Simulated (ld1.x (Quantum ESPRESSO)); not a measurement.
# No (Z = 102): variants of one ultrasoft potential

Base potential:

nobelium, ultrasoft, made with ld1.x (Quantum ESPRESSO) 7.5 (PBE, scalar-relativistic). Core [Xe] 4f14 5d10, reference 5f14 6s2 6p6 6d0 7s1.5 7p0.5. Waves: 6s (bound): rcut 1.60, rcutus 2.15 bohr; 7s (bound): rcut 1.60, rcutus 2.15 bohr; 6p (bound): rcut 2.10, rcutus 2.20 bohr; 7p (bound): rcut 2.10, rcutus 2.20 bohr; 6d (bound, empty): rcut 2.50, rcutus 2.85 bohr; 6d channel at 2.85 Ry: rcut 2.50, rcutus 2.85 bohr; 5f (bound): rcut 1.45, rcutus 1.55 bohr; 5f channel at 2 Ry: rcut 1.45, rcutus 1.55 bohr. Local part: all-electron potential smoothed inside 2.35 bohr (lloc = -1). Core correction: a·sin(br)/r model core, default radius (core density twice the valence density). Augmentation charge: PSQ, inside the norm-conserving radii.

Cutoffs, loose and tight: the cutoffs (Ry, on a coarse ladder) from which the occupation-weighted sum of valence levels, in a spherical-Bessel basis at the reference potential, stays within 10 and 1 mRy of its value at 400 Ry. They do not see the model core or the augmentation charge, which bear on the density cutoff. Test errors are all-electron minus pseudo excitation energies from the reference, over the configurations 5f14 6s2 6p6 6d0 7s2 7p0; 5f14 6s2 6p6 6d0 7s1 7p0; 5f14 6s2 6p6 6d0 7s0 7p0; 5f14 6s2 6p6 6d0 7s1.5 7p0; 5f14 6s1 6p6 6d0 7s2 7p0; 5f14 6s2 6p5 6d0 7s2 7p0; 5f14 6s2 6p6 6d0.5 7s1.5 7p0. A dash means not determined; rows that change the core or the reference have their own tests. The largest error is taken over the tests solved by every variant that gives reliable tests at all: 5f14 6s2 6p6 6d0 7s0 7p0; 5f14 6s2 6p6 6d0 7s1 7p0; 5f14 6s2 6p6 6d0 7s1.5 7p0; 5f14 6s2 6p6 6d0 7s2 7p0.

Cutoffs are not given where the Bessel-basis levels miss the radial ones by over 6 mRy, ghosts where they miss by over 20 mRy; a channel whose overlap is not positive is not tested.

A file whose overlap is not positive is unfit for use, and its test errors describe a broken file.

| change | outcome | cutoff, loose | cutoff, tight | bound ghosts | largest test error (meV) |
| --- | --- | --- | --- | --- | --- |
| base | generated, overlap not positive | – | – | not determined (overlap not positive) | -16 |
| all radii but the core radius scaled by about 0.76 (s 1.64, p 1.68, d 2.18, f 1.18 bohr, rcut 1.22/1.60/1.90/1.10); local potential all-electron potential smoothed inside 1.80 bohr (lloc = -1) | generated | 160 Ry | 230 Ry | none | -14 |
| all radii but the core radius scaled by about 0.81 (s 1.74, p 1.78, d 2.32, f 1.26 bohr, rcut 1.30/1.70/2.04/1.18); local potential all-electron potential smoothed inside 1.90 bohr (lloc = -1) | generated, overlap not positive | – | – | not determined (overlap not positive) | -13 |
| all radii but the core radius scaled by about 0.88 (s 1.90, p 1.94, d 2.52, f 1.36 bohr, rcut 1.42/1.86/2.20/1.28); local potential all-electron potential smoothed inside 2.08 bohr (lloc = -1) | generated, overlap not positive | – | – | not determined (overlap not positive) | -22 |
| all radii but the core radius scaled by about 1.05 (s 2.26, p 2.30, d 2.98, f 1.62 bohr, rcut 1.68/2.20/2.62/1.52); local potential all-electron potential smoothed inside 2.46 bohr (lloc = -1) | generated, overlap not positive | – | – | not determined (overlap not positive) | -12 |
| all radii but the core radius scaled by about 1.11 (s 2.38, p 2.44, d 3.16, f 1.72 bohr, rcut 1.76/2.32/2.76/1.60); local potential all-electron potential smoothed inside 2.60 bohr (lloc = -1) | failed: find_q: problem finding q | – | – | – | – |
| all radii but the core radius scaled by about 1.24 (s 2.66, p 2.72, d 3.54, f 1.92 bohr, rcut 1.98/2.60/3.10/1.80); local potential all-electron potential smoothed inside 2.92 bohr (lloc = -1) | generated | 50 Ry | 80 Ry | none | test run stopped at test 1 of 7 (negative rho) |
| all radii but the core radius scaled by about 1.29 (s 2.78, p 2.84, d 3.70, f 2.00 bohr, rcut 2.08/2.72/3.24/1.88); local potential all-electron potential smoothed inside 3.04 bohr (lloc = -1) | generated | 35 Ry | 70 Ry | none | test run stopped at test 1 of 7 (negative rho) |
| all radii but the core radius scaled by about 1.39 (s 2.98, p 3.06, d 3.96, f 2.14 bohr, rcut 2.22/2.92/3.46/2.02); local potential all-electron potential smoothed inside 3.26 bohr (lloc = -1) | failed: chargeps: negative rho | – | – | – | – |

Q: What comes out with this change to the base: all radii but the core radius scaled by about 1.17 (s 2.52, p 2.58, d 3.34, f 1.82 bohr, rcut 1.88/2.46/2.92/1.70); local potential all-electron potential smoothed inside 2.74 bohr (lloc = -1)?

A: outcome: generated; cutoff, loose: 55 Ry; cutoff, tight: 90 Ry; bound ghosts: none; largest test error (meV): -11.

Reading the sweep of the scale of all radii but the core radius (base = 1) (base included, trends over the rows without a ghost): The loose cutoff falls from 160 Ry at 0.76 to 35 Ry at 1.29. A larger radius leaves more room for a smooth pseudo-wave, so fewer plane waves are needed; a smaller one forces it to follow the all-electron wave where it bends sharply. The generation fails at 1.11, 1.39.

Run times: 10 timed runs behind this (2 unconverged or failed) lasted 0.23 to 4 s of wall time each (median 2.6 s), on one thread (processor not recorded).
